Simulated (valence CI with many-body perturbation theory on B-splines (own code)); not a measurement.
# Db99+: electric-dipole lines

Level of theory: configuration interaction combined with many-body perturbation theory (CI+MBPT): four valence electrons over a frozen Dirac-Fock core [He], a basis of 11 s, 11 p, 9 d, 7 f, 5 g, 2 h, 1 i functions for each j, with the one-electron correlation potential Σ1 (screened to all orders), the two-electron term Σ2, the three-electron term Σ3, Breit, model QED; selected single and double excitations, second order for the rest (own B-spline code, finite nucleus).

No measured spectrum was set against this ion. As an estimate, large intervals hold to a few tenths of a per cent, small ones and those within an open d or f shell to about a per cent. Among the levels kept, up to 270 cm⁻¹ of a level comes from second order outside the variational space, and about a tenth of that is noise between levels of different J, which matters for small intervals.

Lines 201 to 250 of 281 in falling wavelength, among levels below 277110 × 10³ cm⁻¹, chosen from the strongest by gf and those to the six lowest levels. Wavelengths and rates use the calculated energies. Electric multipoles are in the length gauge, E1 and E2 with the static RPA response of the core. Weak lines are less certain than strong ones. Lines between different terms over intervals too small for the method are left out, as are lines whose strength nearly cancels. The highest levels of a list are the least certain.

Levels are named by their leading jj configuration (3d3/2^4 stands for four electrons in 3d with j = 3/2), which in mixed levels can hold well under half, so a name can repeat and another be missing. Letters in brackets count levels of one name in rising energy.

| λ vac (nm) | Upper | Lower | A (s⁻¹) | S (a.u.) |
| --- | --- | --- | --- | --- |
| 0.06403 | (2s^2 2p1/2 3p3/2) J=2 | (2s 2p1/2^2 2p3/2) J=2 | 1.64e+11 | 1.06e-07 |
| 0.06402 | (2s^2 2p1/2 3p3/2) J=1 | (2s 2p1/2^2 2p3/2) J=2 | 8.15e+10 | 3.17e-08 |
| 0.06252 | (2s 2p1/2^2 3d3/2) J=1 | (2s 2p1/2^2 2p3/2) J=1 | 8.76e+14 | 3.17e-04 |
| 0.06251 | (2s 2p1/2^2 3d3/2) J=2 | (2s 2p1/2^2 2p3/2) J=1 | 8.02e+13 | 4.83e-05 |
| 0.06205 | (2s 2p1/2^2 3d3/2) J=1 | (2s 2p1/2^2 2p3/2) J=2 | 1.84e+14 | 6.52e-05 |
| 0.06205 | (2s 2p1/2^2 3d3/2) J=2 | (2s 2p1/2^2 2p3/2) J=2 | 1.04e+15 | 6.13e-04 |
| 0.06202 | (2s^2 2p1/2 3d3/2) J=2 | (2s^2 2p1/2 2p3/2) J=2 | 9.99e+14 | 5.88e-04 |
| 0.06198 | (2s^2 2p1/2 3d3/2) J=2 | (2s^2 2p1/2 2p3/2) J=1 | 1.12e+14 | 6.58e-05 |
| 0.06193 | (2s^2 2p1/2 3d3/2) J=1 | (2s^2 2p1/2 2p3/2) J=2 | 1.80e+14 | 6.32e-05 |
| 0.06189 | (2s^2 2p1/2 3d3/2) J=1 | (2s^2 2p1/2 2p3/2) J=1 | 9.30e+14 | 3.26e-04 |
| 0.06089 | (2s 2p1/2^2 3d5/2) J=2 | (2s 2p1/2^2 2p3/2) J=1 | 5.82e+15 | 3.24e-03 |
| 0.06076 | (2s 2p1/2^2 3p3/2) J=2 | (2s^2 2p1/2 2p3/2) J=2 | 1.33e+13 | 7.35e-06 |
| 0.06073 | (2s 2p1/2^2 3p3/2) J=2 | (2s^2 2p1/2 2p3/2) J=1 | 1.17e+14 | 6.48e-05 |
| 0.06072 | (2s 2p1/2^2 3p3/2) J=1 | (2s^2 2p1/2 2p3/2) J=2 | 3.15e+11 | 1.04e-07 |
| 0.06068 | (2s 2p1/2^2 3p3/2) J=1 | (2s^2 2p1/2 2p3/2) J=1 | 7.06e+11 | 2.34e-07 |
| 0.06051 | (2s 2p1/2^2 3d5/2) J=3 | (2s 2p1/2^2 2p3/2) J=2 | 6.50e+15 | 4.98e-03 |
| 0.06044 | (2s 2p1/2^2 3d5/2) J=2 | (2s 2p1/2^2 2p3/2) J=2 | 5.99e+14 | 3.26e-04 |
| 0.06043 | (2s^2 2p1/2 3d5/2) J=3 | (2s^2 2p1/2 2p3/2) J=2 | 6.51e+15 | 4.96e-03 |
| 0.06043 | (2s^2 2p1/2 3d5/2) J=2 | (2s^2 2p1/2 2p3/2) J=2 | 6.54e+14 | 3.56e-04 |
| 0.06040 | (2s^2 2p1/2 3d5/2) J=2 | (2s^2 2p1/2 2p3/2) J=1 | 5.80e+15 | 3.16e-03 |
| 0.05075 | (2p3/2^4) J=0 | (2s 2p1/2^2 2p3/2) J=1 | 1.18e+08 | 7.63e-12 |
| 0.05070 | (2s 2p3/2^3) J=1 | (2s^2 2p1/2^2) J=0 | 4.08e+07 | 7.88e-12 |
| 0.04981 | (2s^2 2p3/2 3p1/2) J=2 | (2s 2p1/2^2 2p3/2) J=1 | 9.00e+12 | 2.74e-06 |
| 0.04981 | (2s^2 2p3/2 3p1/2) J=1 | (2s 2p1/2^2 2p3/2) J=1 | 2.93e+12 | 5.37e-07 |
| 0.04952 | (2s^2 2p3/2 3p1/2) J=2 | (2s 2p1/2^2 2p3/2) J=2 | 5.17e+12 | 1.55e-06 |
| 0.04952 | (2s^2 2p3/2 3p1/2) J=1 | (2s 2p1/2^2 2p3/2) J=2 | 9.47e+12 | 1.70e-06 |
| 0.04948 | (2s 2p1/2 2p3/2 3s) J=2 [a] | (2s 2p1/2^2 2p3/2) J=1 | 3.43e+12 | 1.03e-06 |
| 0.04938 | (2s 2p1/2 2p3/2 3s) J=1 [a] | (2s 2p1/2^2 2p3/2) J=1 | 5.66e+11 | 1.01e-07 |
| 0.04931 | (2s 2p1/2 2p3/2 3s) J=2 [b] | (2s 2p1/2^2 2p3/2) J=1 | 3.21e+13 | 9.50e-06 |
| 0.04919 | (2s 2p1/2 2p3/2 3s) J=2 [a] | (2s 2p1/2^2 2p3/2) J=2 | 1.44e+14 | 4.24e-05 |
| 0.04912 | (2s 2p1/2 2p3/2 3s) J=1 [b] | (2s 2p1/2^2 2p3/2) J=1 | 2.02e+14 | 3.55e-05 |
| 0.04911 | (2s 2p1/2 2p3/2 3s) J=3 | (2s 2p1/2^2 2p3/2) J=2 | 2.75e+14 | 1.13e-04 |
| 0.04911 | (2s 2p1/2 2p3/2 3s) J=0 | (2s 2p1/2^2 2p3/2) J=1 | 2.57e+14 | 1.50e-05 |
| 0.04909 | (2s^2 2p1/2 3s) J=1 | (2s^2 2p1/2^2) J=0 | 2.37e+14 | 4.15e-05 |
| 0.04909 | (2s 2p1/2 2p3/2 3s) J=1 [a] | (2s 2p1/2^2 2p3/2) J=2 | 2.26e+14 | 3.97e-05 |
| 0.04907 | (2s 2p1/2 2p3/2 3s) J=2 [c] | (2s 2p1/2^2 2p3/2) J=1 | 2.12e+14 | 6.18e-05 |
| 0.04907 | (2s 2p1/2 2p3/2 3s) J=1 [c] | (2s 2p1/2^2 2p3/2) J=1 | 6.12e+13 | 1.07e-05 |
| 0.04902 | (2s 2p1/2 2p3/2 3s) J=2 [b] | (2s 2p1/2^2 2p3/2) J=2 | 1.20e+14 | 3.48e-05 |
| 0.04901 | (2s^2 2p1/2 4p1/2) J=1 | (2s 2p1/2^2 2p3/2) J=1 | 7.83e+12 | 1.36e-06 |
| 0.04895 | (2s^2 2p1/2 4p1/2) J=0 | (2s 2p1/2^2 2p3/2) J=1 | 1.39e+12 | 8.05e-08 |
| 0.04885 | (2s^2 2p3/2 3s) J=2 | (2s^2 2p1/2 2p3/2) J=2 | 1.62e+14 | 4.65e-05 |
| 0.04883 | (2s 2p1/2 2p3/2 3s) J=1 [b] | (2s 2p1/2^2 2p3/2) J=2 | 2.34e+11 | 4.04e-08 |
| 0.04882 | (2s^2 2p3/2 3s) J=2 | (2s^2 2p1/2 2p3/2) J=1 | 1.55e+14 | 4.45e-05 |
| 0.04882 | (2s^2 2p3/2 3s) J=1 | (2s^2 2p1/2 2p3/2) J=2 | 2.60e+14 | 4.48e-05 |
| 0.04879 | (2s^2 2p3/2 3s) J=1 | (2s^2 2p1/2 2p3/2) J=1 | 6.16e+13 | 1.06e-05 |
| 0.04879 | (2s 2p1/2 2p3/2 3s) J=2 [c] | (2s 2p1/2^2 2p3/2) J=2 | 5.56e+11 | 1.59e-07 |
| 0.04878 | (2s 2p1/2 2p3/2 3s) J=1 [c] | (2s 2p1/2^2 2p3/2) J=2 | 1.49e+12 | 2.57e-07 |
| 0.04872 | (2s^2 2p1/2 4p1/2) J=1 | (2s 2p1/2^2 2p3/2) J=2 | 6.99e+10 | 1.20e-08 |
| 0.04816 | (2s 2p1/2^2 4s) J=1 | (2s 2p1/2^2 2p3/2) J=1 | 6.49e+13 | 1.07e-05 |
| 0.04812 | (2s 2p1/2^2 4s) J=0 | (2s 2p1/2^2 2p3/2) J=1 | 5.31e+14 | 2.92e-05 |

The run behind this took 2.7 min of wall time on one thread of Arm Neoverse V2. The host was shared with other jobs.
